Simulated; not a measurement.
Reactions of BH7N2OSi (`NB(N)O[SiH3]`).

Gas-phase electronic energies from the program, PBE0-D4/def2-TZVP geometries. CCSD(T)/CBS adds triple-zeta CCSD(T) − MP2 to the extrapolated MP2 energy (def2 sets, frozen cores). DFT in def2-TZVPP. Elements past krypton have def2 core potentials. For As, Sc, Sn outer-core shells are correlated without core-valence functions, which leaves a few kJ/mol of doubt a bond. Scalar relativity is left out up to krypton. One conformer a species, not always the lowest.

```csv
reaction,PBE-D4 (eV),ωB97M-V (eV)
`NB(N)O[SiH3]` + `CO[AsH2]` → `CO[AsH][SiH3]` + `NB(N)O`,0.63,0.84
`NB(N)O[SiH3]` + `C[O][Sc]([OH])[Cl]` → `C[O][Sc]([Cl])[O][SiH3]` + `NB(N)O`,-0.14,-0.13
`NB(N)O[SiH3]` + `[NH2][Sn][OH]` → `[NH2][Sn][O][SiH3]` + `NB(N)O`,-0.13,-0.14
`NB(N)O[SiH3]` + `C1[SiH2][AsH]1` → `[SiH3][As]1C[SiH2]1` + `NB(N)O`,0.39,0.59
`NB(N)O[SiH3]` + `C[CH2][Al]([CH3])[OH]` → `CB(N)O[SiH3]` + `C[CH2][Al]([NH2])[OH]`,-0.12,-0.14
`NB(N)O[SiH3]` + `COC(O)Cl` → `NB(Cl)O[SiH3]` + `COC(N)O`,-0.14,-0.17
`NB(N)O[SiH3]` + `OC1CC1` → `OC1([SiH3])CC1` + `NB(N)O`,0.93,1.06
`NB(N)O[SiH3]` + `C[O][AlH][SH]` → `C[O][AlH][S][SiH3]` + `NB(N)O`,0.24,0.36
```

Question: Give the CCSD(T)/CBS values in the same order. (Estimate.)

Answer: the program gave: 0.82, -0.18, -0.16, 0.55, -0.18, -0.17, 1.06, 0.35 eV.

Largest T1 diagnostic: 0.017, for `[NH2][Sn][OH]`.

Wall-clock times of runs on species here: PBE0-D4/def2-TZVP vibrational analysis (17 runs), 26 s to 13 min each. They ran on 2 to 4 threads of various AMD EPYC, Arm Neoverse and Intel Xeon processors (where recorded), plus one NVIDIA H100 GPU for one of the runs. Some shared hosts and GPUs; development build.
